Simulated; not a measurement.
Born–Oppenheimer molecular dynamics of Cl2H2OSn (6 atoms, charge 0, multiplicity 1). It starts from a relaxed structure.

The calculation used an electronic-structure code, RKS B3LYP-D4/def2-SVP.

- ensemble: NVE (velocity Verlet)
- time step: 0.5 fs
- steps asked: 300
- starting velocities drawn for: 300 K
- masses: H 3.016 u
- seed: 780325

Frames 2.5 fs apart, positions in Å, forces in eV/Å.

Velocities at 70.0 fs (Å/ps):

```
Sn 0.48 -0.15 -0.21
O 0.59 -1.80 -0.09
H -3.79 5.17 3.67
Cl -1.48 0.24 0.31
H -1.65 8.37 -1.35
Cl 0.06 -0.09 0.25
```

```xyz
6
Properties=species:S:1:pos:R:3:forces:R:3 time_fs=70.0 energy_less_start_eV=0.126 T=57
Sn -0.174 0.109 -0.048 1.13 -0.95 0.27
O -0.530 0.216 1.908 0.10 -0.21 -0.16
H -0.447 -0.612 2.418 0.05 0.24 -0.35
Cl 2.227 -0.225 -0.535 -1.26 0.23 0.32
H -0.733 1.563 -0.678 -0.12 0.24 -0.21
Cl -1.158 -1.907 -0.860 0.11 0.44 0.12
6
Properties=species:S:1:pos:R:3:forces:R:3 time_fs=72.5 energy_less_start_eV=0.117 T=74
Sn -0.172 0.108 -0.049 0.97 -0.66 0.18
O -0.529 0.211 1.907 0.04 0.36 -0.48
H -0.456 -0.598 2.425 0.11 -0.29 -0.05
Cl 2.222 -0.224 -0.534 -1.20 0.23 0.31
H -0.738 1.585 -0.683 -0.01 -0.07 -0.07
Cl -1.158 -1.907 -0.859 0.10 0.44 0.11
6
Properties=species:S:1:pos:R:3:forces:R:3 time_fs=75.0 energy_less_start_eV=0.114 T=79
Sn -0.171 0.108 -0.049 0.80 -0.38 0.08
O -0.527 0.208 1.905 0.00 0.66 -0.61
H -0.463 -0.590 2.430 0.13 -0.57 0.10
Cl 2.216 -0.223 -0.532 -1.12 0.22 0.29
H -0.743 1.606 -0.690 0.09 -0.34 0.05
Cl -1.157 -1.906 -0.858 0.09 0.42 0.10
6
Properties=species:S:1:pos:R:3:forces:R:3 time_fs=77.5 energy_less_start_eV=0.107 T=94
Sn -0.168 0.106 -0.049 0.65 -0.17 -0.04
O -0.525 0.207 1.900 0.01 0.37 -0.32
H -0.467 -0.592 2.437 0.11 -0.27 -0.12
Cl 2.207 -0.222 -0.530 -1.02 0.20 0.27
H -0.747 1.621 -0.696 0.16 -0.53 0.13
Cl -1.157 -1.904 -0.857 0.08 0.39 0.09
6
Properties=species:S:1:pos:R:3:forces:R:3 time_fs=80.0 energy_less_start_eV=0.096 T=114
Sn -0.165 0.105 -0.050 0.53 -0.06 -0.13
O -0.523 0.207 1.895 0.02 -0.10 0.12
H -0.469 -0.599 2.441 0.08 0.21 -0.45
Cl 2.196 -0.220 -0.528 -0.88 0.18 0.24
H -0.747 1.625 -0.699 0.19 -0.59 0.16
Cl -1.156 -1.902 -0.856 0.06 0.36 0.07
6
Properties=species:S:1:pos:R:3:forces:R:3 time_fs=82.5 energy_less_start_eV=0.078 T=149
Sn -0.162 0.104 -0.050 0.43 -0.05 -0.17
O -0.522 0.207 1.889 0.02 -0.24 0.31
H -0.469 -0.603 2.436 0.07 0.36 -0.54
Cl 2.184 -0.217 -0.525 -0.72 0.16 0.21
H -0.744 1.617 -0.699 0.16 -0.53 0.13
Cl -1.155 -1.899 -0.854 0.05 0.32 0.06
6
Properties=species:S:1:pos:R:3:forces:R:3 time_fs=85.0 energy_less_start_eV=0.051 T=201
Sn -0.159 0.103 -0.051 0.34 -0.14 -0.14
O -0.520 0.207 1.885 -0.01 0.08 0.15
H -0.468 -0.600 2.422 0.09 0.02 -0.28
Cl 2.171 -0.215 -0.522 -0.54 0.13 0.17
H -0.737 1.599 -0.696 0.10 -0.36 0.06
Cl -1.155 -1.896 -0.853 0.03 0.27 0.04
6
Properties=species:S:1:pos:R:3:forces:R:3 time_fs=87.5 energy_less_start_eV=0.035 T=233
Sn -0.156 0.101 -0.051 0.26 -0.30 -0.06
O -0.518 0.206 1.881 -0.04 0.54 -0.12
H -0.465 -0.597 2.401 0.11 -0.47 0.09
Cl 2.157 -0.212 -0.518 -0.32 0.09 0.13
H -0.729 1.574 -0.693 -0.01 -0.09 -0.06
Cl -1.154 -1.892 -0.851 0.00 0.21 0.03
6
Properties=species:S:1:pos:R:3:forces:R:3 time_fs=90.0 energy_less_start_eV=0.030 T=243
Sn -0.152 0.100 -0.052 0.17 -0.48 0.02
O -0.516 0.208 1.877 -0.05 0.57 -0.09
H -0.460 -0.603 2.383 0.10 -0.52 0.17
Cl 2.143 -0.209 -0.514 -0.07 0.05 0.09
H -0.721 1.547 -0.690 -0.13 0.22 -0.20
Cl -1.153 -1.888 -0.850 -0.02 0.15 0.01
6
Properties=species:S:1:pos:R:3:forces:R:3 time_fs=92.5 energy_less_start_eV=0.032 T=238
Sn -0.149 0.098 -0.052 0.04 -0.59 0.07
O -0.514 0.211 1.873 -0.02 0.06 0.27
H -0.453 -0.618 2.367 0.06 -0.04 -0.07
Cl 2.128 -0.207 -0.510 0.20 0.01 0.04
H -0.715 1.525 -0.692 -0.23 0.47 -0.31
Cl -1.152 -1.883 -0.848 -0.05 0.08 -0.01
6
Properties=species:S:1:pos:R:3:forces:R:3 time_fs=95.0 energy_less_start_eV=0.043 T=218
Sn -0.145 0.096 -0.053 -0.17 -0.53 0.08
O -0.513 0.215 1.869 0.02 -0.44 0.59
H -0.445 -0.635 2.349 0.01 0.43 -0.27
Cl 2.114 -0.204 -0.506 0.49 -0.03 -0.01
H -0.714 1.512 -0.700 -0.26 0.56 -0.35
Cl -1.151 -1.879 -0.846 -0.08 0.01 -0.03
6
Properties=species:S:1:pos:R:3:forces:R:3 time_fs=97.5 energy_less_start_eV=0.048 T=208
Sn -0.142 0.094 -0.053 -0.47 -0.26 0.03
O -0.511 0.217 1.868 0.03 -0.48 0.57
H -0.436 -0.643 2.327 -0.01 0.43 -0.19
Cl 2.100 -0.201 -0.503 0.78 -0.07 -0.07
H -0.718 1.510 -0.714 -0.22 0.45 -0.30
Cl -1.150 -1.874 -0.845 -0.11 -0.07 -0.05
```

Of the whole run (150 fs, mean temperature of the second half 162 K): The conserved energy stayed within 0.021 meV per atom of its start (net change 0.0088 meV per atom), so the integration is sound. Over the second half the temperature averaged 0.54 of the 300 K drawn at the start: a run that starts near a minimum puts about half its kinetic energy into the potential. A run of 0.15 ps of so small a system gives no equilibrium averages.

The run took 20 min on 1 thread of Arm Neoverse V1, on a shared host, peak memory 0.19 GiB.
